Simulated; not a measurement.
A set of 12 reactions (redistribution), with CCSD(T)/CBS values in kJ/mol:

```csv
reaction,ΔE
`CO[SiH2][O][GeH3]` + `[CH3][GeH]([F])[SiH3]` → `[CH3][GeH]([F])[GeH3]` + `CO[SiH2]O[SiH3]`,-87.1
`C[SiH2][AsH2]` + `O=C([SiH3])C(F)F` → `O=C([SiH3])[AsH2]` + `C[SiH2]C(F)F`,58.4
`O[SiH]([SiH3])O[SiH3]` + `C=C[Si](N)(N)F` → `F[SiH]([SiH3])O[SiH3]` + `C=C[Si](N)(N)O`,5.2
`SB[SiH2][SeH]` + `COC[SiH2]O` → `CO[SiH2][SeH]` + `O[SiH2]CBS`,-218.0
`[NH2][Ga]([NH2])[Cl]` + `CS[SiH](F)Cl` → `[NH2][GaH][NH2]` + `CS[Si](F)(Cl)Cl`,23.0
`F[Si]1(Cl)C[SiH2]1` + `F[B](F)[AlH2]` → `F[Si]1([AlH2])C[SiH2]1` + `FB(F)Cl`,-65.1
`C=C[SiH](Cl)Cl` + `[OH][Ga]([F])[Cl]` → `C=C[Si](O)(Cl)Cl` + `[F][GaH][Cl]`,-65.0
`O[SiH](Cl)[SiH2]F` + `O[SiH](O)C[SiH2]Cl` → `F[SiH2][SiH2]Cl` + `O[SiH](O)C[SiH](O)Cl`,-25.7
`[NH2][SnH2][Cl]` + `C[O][In]([Cl])[Br]` → `[NH2][SnH2][Br]` + `C[O][In]([Cl])[Cl]`,14.6
`[SH][Sn]([SH])([Cl])[Cl]` + `C[O][Ge][F]` → `C[O][Sn]([SH])([Cl])[Cl]` + `[F][Ge][SH]`,43.3
`[GeH3][SiH2][SiH2][SiH2][GeH3]` + `C[S][GeH2][SiH3]` → `[SiH3][GeH2][SiH2][SiH2][GeH3]` + `CS[SiH2][GeH3]`,-26.2
`[CH3][SnH]([F])[Br]` + `N[SiH2]CF` → `[CH3][SnH2][F]` + `N[SiH](Br)CF`,6.1
```

Isolated molecules relaxed with PBE0-D4/def2-TZVP; ΔE leaves out vibrations. CCSD(T)/CBS adds triple-zeta CCSD(T) − MP2 to the extrapolated MP2 energy (def2 sets, frozen cores). This one scheme is used for every species. DFT in def2-TZVPP. B3LYP here is the variant with VWN-RPA as its local correlation; programs differ in this. Elements past krypton have def2 core potentials. For As, Br, Ga, Ge, In, Se, Sn outer-core shells are correlated without core-valence functions, which leaves a few kJ/mol of doubt a bond. Scalar relativity is left out up to krypton. One conformer a species, not always the lowest.

Question: Give the mean, mean absolute and largest difference (level minus CCSD(T)/CBS, kJ/mol) for: B3LYP-D4, ωB97M-V, B2PLYP, PBE, PBE0, B3LYP, HF/def2-TZVPP, SCS-MP2/def2-TZVPP, CCSD/def2-TZVPP, CCSD(T)/def2-TZVPP, HF/def2-QZVPP, MP2/def2-QZVPP, SCS-MP2/def2-QZVPP, CCSD/CBS(def2). (Best estimate.)

Answer: the program gave:
```json
{"level": "B3LYP-D4", "mean": "-0.5", "mean absolute": "2.9", "largest": "-9.7"}
{"level": "ωB97M-V", "mean": "-1.4", "mean absolute": "2.4", "largest": "-7.8"}
{"level": "B2PLYP", "mean": "0.5", "mean absolute": "2.0", "largest": "-5.7"}
{"level": "PBE", "mean": "0.3", "mean absolute": "6.4", "largest": "20.5"}
{"level": "PBE0", "mean": "0.8", "mean absolute": "3.4", "largest": "-11.1"}
{"level": "B3LYP", "mean": "0.9", "mean absolute": "2.6", "largest": "-9.6"}
{"level": "HF/def2-TZVPP", "mean": "5.6", "mean absolute": "8.9", "largest": "34.6"}
{"level": "SCS-MP2/def2-TZVPP", "mean": "1.5", "mean absolute": "3.5", "largest": "-7.6"}
{"level": "CCSD/def2-TZVPP", "mean": "1.6", "mean absolute": "2.6", "largest": "6.5"}
{"level": "CCSD(T)/def2-TZVPP", "mean": "0.8", "mean absolute": "2.8", "largest": "-5.4"}
{"level": "HF/def2-QZVPP", "mean": "5.2", "mean absolute": "9.2", "largest": "35.4"}
{"level": "MP2/def2-QZVPP", "mean": "-1.1", "mean absolute": "2.9", "largest": "-14.0"}
{"level": "SCS-MP2/def2-QZVPP", "mean": "0.9", "mean absolute": "3.1", "largest": "-10.0"}
{"level": "CCSD/CBS(def2)", "mean": "0.7", "mean absolute": "2.0", "largest": "8.2"}
```

The largest T1 diagnostic in the set is 0.015, for `O=C([SiH3])[AsH2]` (customary mark 0.02).

CCSD(T)/CBS is a level of theory with its own doubt, and the functionals carry their triple-zeta basis error, so these figures describe this set and don't rank the functionals.

Wall times of runs on species here (4 to 17 atoms): PBE0-D4/def2-TZVPP single point (48 runs), 0.95 to 12 s each on 2 to 4 threads, plus one NVIDIA H100 GPU for 9 of the runs; B97M-V/def2-TZVPP single point (32 runs), 2.5 to 22 s each on 2 to 4 threads, plus one NVIDIA H100 GPU for 3 of the runs; wB97M-V/def2-TZVPP single point (48 runs), 3.5 to 26 s each on 2 to 4 threads, plus one NVIDIA H100 GPU for 9 of the runs; CCSD(T)/def2-QZVPP single point (4 runs), 6.5 s to 1.9 min each on 2 to 4 threads, plus one NVIDIA H100 GPU for 3 of the runs; PBE0-D4/def2-TZVP relaxation (48 runs), 6.5 s to 2.4 min each on 2 to 4 threads, plus one NVIDIA H100 GPU for 12 of the runs; PBE0-D4/def2-TZVP vibrational analysis (30 runs), 17 s to 3.5 min each on 2 to 4 threads, plus one NVIDIA H100 GPU for 3 of the runs. They ran on various AMD EPYC, Arm Neoverse and Intel Xeon processors (where recorded). Some hosts and some GPUs were shared with other jobs. The program was a development build.
